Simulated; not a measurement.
Reactions of C₂H₉B₂N (`BCN(B)C`).

Computed with an electronic-structure code on PBE0-D4/def2-TZVP structures; ΔE is electronic, products minus reactants. CCSD(T)/CBS adds triple-zeta CCSD(T) − MP2 to the extrapolated MP2 energy (def2 sets, frozen cores). This one scheme is used for every species. Each species was taken in one conformer, which may not be the lowest.

(1) Order these by ΔE at CCSD(T)/CBS, lowest first. (Estimate.)
A. `BCN(B)C` + `CNCOC` → `BNCOC` + `BN(C)CC`
B. `BCN(B)C` + `C#COC(C)F` → `BC(F)OC#C` + `BN(C)CC`
C. `BCN(B)C` + H₂O → `BO` + `BN(C)C`
D. `BCN(B)C` + `[SiH3]CS` → `BCSC[SiH3]` + `BNC`
E. `BCN(B)C` + `B1N[SiH2]1` → `BN1B[SiH2]1` + `BN(C)C`
F. `BCN(B)C` + `CC(C)N` → `BNC(C)C` + `BN(C)C`
G. `BCN(B)C` + `N=C(O)Cl` → `BOC(=N)Cl` + `BN(C)C`

Largest T1 diagnostic: 0.014, for `B1N[SiH2]1`.

## Answers

(1) A (-181.6 kJ/mol), F (-161.8 kJ/mol), C (-145.8 kJ/mol), G (-107.6 kJ/mol), E (-94.6 kJ/mol), D (-26.8 kJ/mol), B (+36.2 kJ/mol).

Wall times of runs on species here: PBE0-D4/def2-TZVP vibrational analysis (13 runs), 0.8 s to 17 min each. They ran on 2 to 4 threads of various Arm Neoverse and Intel Xeon processors (where recorded). Some shared hosts; development build.
